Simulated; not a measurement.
Reactions of F₃H₃Si₂ (`F[Si](F)(F)[SiH3]`).

Calculated with an electronic-structure code (gas phase, PBE0-D4/def2-TZVP geometries, no zero-point term in ΔE). CBS: MP2 limit from def2 TZ/QZ plus the TZ coupled-cluster correction, frozen cores. This one scheme is used for every species. DFT in def2-TZVPP. Elements past krypton have def2 core potentials. For Ge, I, In, Sn outer-core shells are correlated without core-valence functions, which leaves a few kJ/mol of doubt a bond. Scalar relativity is left out up to krypton. One conformer a species, not always the lowest.

```json
{"reaction": "`F[Si](F)(F)[SiH3]` + `[CH3][Zn][S][SiH3]` → `[CH3][Zn][S][Si](F)(F)F` + disilane", "ωB97X-V (eV)": "-0.29", "B2PLYP (eV)": "-0.25"}
{"reaction": "`F[Si](F)(F)[SiH3]` + `[OH][SnH3]` → `[SiH3][O][SnH3]` + `F[SiH](F)F`", "ωB97X-V (eV)": "-1.13", "B2PLYP (eV)": "-1.22"}
{"reaction": "`F[Si](F)(F)[SiH3]` + `[CH3][GeH]([SH])[Cl]` → `C[SiH2][Si](F)(F)F` + `[SH][GeH2][Cl]`", "ωB97X-V (eV)": "0.01", "B2PLYP (eV)": "0.02"}
{"reaction": "`F[Si](F)(F)[SiH3]` + `[Cl][InH][I]` → `F[Si](F)([SiH3])Cl` + `[F][InH][I]`", "ωB97X-V (eV)": "1.06", "B2PLYP (eV)": "1.11"}
{"reaction": "`F[Si](F)(F)[SiH3]` + `C=CS` → `C=CS[Si](F)(F)F` + SiH₄", "ωB97X-V (eV)": "-0.61", "B2PLYP (eV)": "-0.60"}
```

**Question.** Give the CCSD(T)/CBS values in the same order. (An estimate is asked.)

**Answer.** The calculation gave: -0.27, -1.21, 0.04, 1.12, -0.65 eV.

Largest T1 diagnostic: 0.014, for `[OH][SnH3]`.

Wall-clock times of runs on species here: PBE0-D4/def2-TZVP vibrational analysis (15 runs), 9 s to 4.8 min each. They ran on 2 to 4 threads of various AMD EPYC, Arm Neoverse and Intel Xeon processors (where recorded), plus one NVIDIA H100 GPU for 2 of the runs. Some shared hosts and GPUs; development build.
